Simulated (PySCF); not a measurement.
C3H10AlNS.
Z-matrix (Å and degrees, PBE0-D3(BJ)/def2-SVP geometry), rows numbered from 1:
```
C 
S   1  1.8046
C   2  1.8058  1  101.02
Al  2  2.4778  1  103.31  3  -105.50
C   4  2.0049  2   96.42  1    50.72
N   5  1.2835  4  124.09  2   -86.06
H   1  1.0984  2  109.36  3   -63.83
H   1  1.1001  2  110.47  3    58.77
H   1  1.0983  2  106.64  3   177.88
H   3  1.0986  2  109.54  1    68.42
H   3  1.0987  2  110.65  1   -53.84
H   3  1.0984  2  106.87  1  -173.14
H   4  1.6044  2   97.81  1   -62.71
H   4  1.5997  2   98.23  1   172.55
H   5  1.1127  4  122.37  2    88.11
H   6  1.0312  5  109.58  4    -6.56
```

The calculation used delta-SCF UKS SCAN, pcX-2 on the ionised atom, pcseg-1 elsewhere, spin-free X2C in PySCF. These are vertical core ionisation energies against the vacuum level, from separate self-consistent calculations with and without the core hole.

Some binding energies are withheld.

```tsv
atom(s)	bonded to	level	binding energy (eV)
C1/C3	S and 3 H	C 1s	?
C5	N (double bond), H and Al	C 1s	290.49
N6	C (double bond) and H	N 1s	?
Al4	S, C and 2 H	Al 1s	1565.55
S2	2 C and Al	S 1s	2478.44
```

(1) Fill in N 1s for N6.

(2) What is the C 1s binding energy of C1/C3?

Answers

(1) 404.16 eV (C=N nitrogen).

(2) 291.98 eV (S-methyl carbon). The other listed C 1s value is that of C5; the shift against it is +1.49 eV.

The listed C 1s values span 1.49 eV, from C5 (bonded to N (double bond), H and Al) to C1/C3 (bonded to S and 3 H). Summing the Pauling electronegativity differences to the bonded atoms, each weighted by its formal bond order, gives -0.31 for the lowest site and -1.02 for the highest; the largest sum, -0.31, belongs to C5, 1.49 eV below the top. The smallest sum, -1.02, belongs to C1/C3, 1.49 eV above the lowest.

Problem. Which effective nuclear charge Zeff reproduces each element's mean 1s value in the hydrogen-like formula E = 13.606 eV × Zeff²?

Solution. C (Z = 6): mean 291.5 eV, Zeff = 4.63, Z − Zeff = 1.37; N (Z = 7): mean 404.2 eV, Zeff = 5.45, Z − Zeff = 1.55; Al (Z = 13): mean 1565.5 eV, Zeff = 10.73, Z − Zeff = 2.27; S (Z = 16): mean 2478.4 eV, Zeff = 13.50, Z − Zeff = 2.50. Means run over the listed sites, weighted by atom count.

One atom of each set of topologically equivalent atoms was ionised and stands for the set; in this conformer not all members are related by symmetry, and their own values weren't computed. Not every level is listed. Spin contamination (⟨S²⟩ against 0.75 for a pure doublet) is marked for C 1s of C5 (0.88), which makes this value less certain. The structure is a single PBE0-D3(BJ)/def2-SVP conformer in the gas phase; no vibrational or solvent corrections.

Time and hardware: the PySCF run behind this (16 atoms in its input) needed 63 s on one thread of Arm Neoverse V1, with a peak memory of 0.71 GiB. The host was shared, so the time is rough.
